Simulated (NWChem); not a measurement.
```tsv
	SMILES	formula	geometry optimised at
A	[Se]=[Ge]	GeSe, singlet	PBE0-D3(BJ)/def2-TZVP
B	[NH2][Ge]([NH2])([F])[F]	GeN2H4F2	PBE-D3(BJ)/def2-SVP
C	[OH][Sn][SiH3]	SnSiH4O, singlet	PBE0/def2-SVP
D	[CH3][W](=[O])(=[O])[OH]	CH4O3W	PBE0/def2-SVP
```

Q: Rank by dipole moment, lowest first, as NWChem gives it at M05-2X/def2-SVP; def2 core potentials past Kr. Flexible species stand in one conformer each, which need not be the lowest.

A: C (1.02 D), A (2.00 D), B (2.25 D), D (3.72 D)
